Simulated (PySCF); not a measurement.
Atom-mapped SMILES (the numbers label the heavy atoms): `[CH3:1][Si:2]([CH3:3])([Cl:4])[Si:5]([CH3:6])([Cl:7])[Cl:8]`; H(Xn) means a hydrogen on atom n.

Theory: GIAO PBE0/pcSseg-1 shieldings, GFN2-xTB structure, in PySCF 2.14.0 with density-fitted response routines (fast rotation and ring inversion assumed for equivalent nuclei, non-relativistic Hamiltonian, isolated molecule, one conformer).

Scale: ¹³C (σref 186.93), ¹H (σref 31.72), ²⁹Si (σref 349.16) vs TMS; ³⁵Cl (σref 949.78) against HCl (reference shieldings calculated alike).

```
      atoms  nucleus  count  δ (ppm)
      C1/C3      ¹³C      2      4.6
      H(C6)       ¹H      3        ?
        Si5     ²⁹Si      1        ?
         C6      ¹³C      1     10.9
        Cl4     ³⁵Cl      1      -13
        Si2     ²⁹Si      1     17.5
    Cl7/Cl8     ³⁵Cl      2       70
H(C1)/H(C3)       ¹H      6     0.53
```

Fill in the missing shifts.

Answers


- H(C6): 0.78 ppm, hydrogen on a methyl carbon bonded to Si; an electropositive neighbour shields it, as in TMS itself
- Si5: 36.5 ppm, silicon bonded to C, 2 Cl, Si

Shifts are as computed. Against solution values, carbons near 30 ppm lie about +3 ppm off and those near 130 ppm about +5 ppm. Of 1211 compounds with measured shifts, 218 miss one by over three times the rms of a fit or turn the order of signals round; such compounds aren't used in these exercises.

Run time: the PBE0/pcSseg-1 NMR shielding run behind this (17 atoms in its input) took 43 s of wall time on one thread (processor not recorded).
